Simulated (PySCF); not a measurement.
Geometries of 2 isomers of C6H8Si, from PBE0-D3(BJ)/def2-SVP geometry optimisation, gas phase in PySCF 2.14.0. One conformer each, no zero-point energy, no frequencies.

Task: Which is lower in electronic energy at this level?
A.
```xyz
15
angstrom
Si     2.530   -0.042    0.245
C      0.660   -0.028    0.072
C     -0.059   -1.219   -0.113
C     -1.447   -1.207   -0.242
C     -2.142   -0.001   -0.187
C     -1.445    1.193   -0.003
C     -0.058    1.177    0.125
H      3.174    0.757   -0.844
H      3.021   -1.451    0.169
H      2.951    0.552    1.551
H      0.473   -2.173   -0.157
H     -1.989   -2.146   -0.385
H     -3.231    0.010   -0.288
H     -1.986    2.141    0.040
H      0.472    2.124    0.268
```
B.
```xyz
15
angstrom
C      3.292   -0.653   -0.173
C      2.136   -0.413   -0.471
Si     0.386   -0.052   -0.904
C     -0.827   -1.275   -0.107
C     -1.640   -0.382    0.794
C     -1.378    0.933    0.832
C     -0.275    1.496   -0.026
H      4.314   -0.863    0.088
H      0.289    0.012   -2.392
H     -0.308   -2.067    0.460
H     -1.459   -1.792   -0.849
H     -2.435   -0.814    1.411
H     -1.956    1.601    1.481
H      0.500    1.996    0.580
H     -0.653    2.257   -0.731
```

Result: A. That is phenylsilane (`[SiH3]c1ccccc1`), 43.9 kcal/mol below the other.

| SMILES | atoms numbered as above | E (Eh) | relative (kcal/mol) | relative (kJ/mol) | dipole (D) |
| --- | --- | --- | --- | --- | --- |
| [SiH3]c1ccccc1 | [SiH3:1][c:2]1[cH:3][cH:4][cH:5][cH:6][cH:7]1 | -522.29014 | 0.0 | 0.0 | 0.93 |
| C#C[SiH]1CC=CC1 | [CH:1]#[C:2][SiH:3]1[CH2:4][CH:5]=[CH:6][CH2:7]1 | -522.22022 | 43.9 | 183.6 | 0.36 |

As drawn, the lower has an aromatic ring, which the higher lacks; the higher has a C≡C bond and a C=C bond outside aromatic rings, which the lower lacks.

Timing: of two timed runs behind this (PBE0-D3(BJ)/def2-SVP geometry optimisation; inputs of 15 atoms), the shorter took 62 s of wall time and the longer 71 s, on one thread of Arm Neoverse V2 (where recorded). Some hosts were shared with other jobs.
